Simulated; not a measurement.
Reactions of `C[CH2][Mg][NH2]`.

Isolated molecules relaxed with PBE0-D4/def2-TZVP; ΔE leaves out vibrations. CCSD(T)/CBS adds triple-zeta CCSD(T) − MP2 to the extrapolated MP2 energy (def2 sets, frozen cores). This one scheme is used for every species. Functionals use def2-TZVPP. B3LYP here is the variant with VWN-RPA as its local correlation; programs differ in this. For Br, Mg outer-core shells are correlated without core-valence functions, which leaves a few kJ/mol of doubt a bond. Scalar relativity is left out up to krypton. Each species was taken in one conformer, which may not be the lowest.

```tsv
reaction	CCSD/CBS(def2) (kcal/mol)	B3LYP-D4 (kcal/mol)	PBE0-D4 (kcal/mol)	MP2/CBS(def2) (kcal/mol)	CCSD(T)/CBS(def2) (kcal/mol)
`C[CH2][Mg][NH2]` + `[SiH3]S` → `CCS[SiH3]` + `[NH2][MgH]`	4.5	2.5	2.3	4.3	4.3
`C[CH2][Mg][NH2]` + `C=CCCCC` → `C=CCCCCCC` + `[NH2][MgH]`	2.4	1.8	1.2	3.4	2.6
`C[CH2][Mg][NH2]` + CH₃OH → `C[O][Mg][NH2]` + `CC`	-36.9	-36.9	-34.8	-37.3	-36.0
`C[CH2][Mg][NH2]` + `OC(O)Br` → `C[CH2][Mg][Br]` + `NC(O)O`	-43.6	-41.3	-43.6	-41.7	-42.4
`C[CH2][Mg][NH2]` + `CN[SiH2]N` → `CN[SiH2]NC` + `[CH3][Mg][NH2]`	3.8	2.5	3.0	4.1	3.7
`C[CH2][Mg][NH2]` + `S[CH2][ZnH]` → `CS[CH2][ZnH]` + `[CH3][Mg][NH2]`	-4.9	-5.5	-5.4	-6.2	-5.3
```

Largest T1 diagnostic: 0.014, for `S[CH2][ZnH]`.

Wall times of runs on species here: PBE0-D4/def2-TZVP vibrational analysis (14 runs), 17 s to 6.6 min each. They ran on 2 to 4 threads of various AMD EPYC, Arm Neoverse and Intel Xeon processors (where recorded). Some shared hosts; development build.
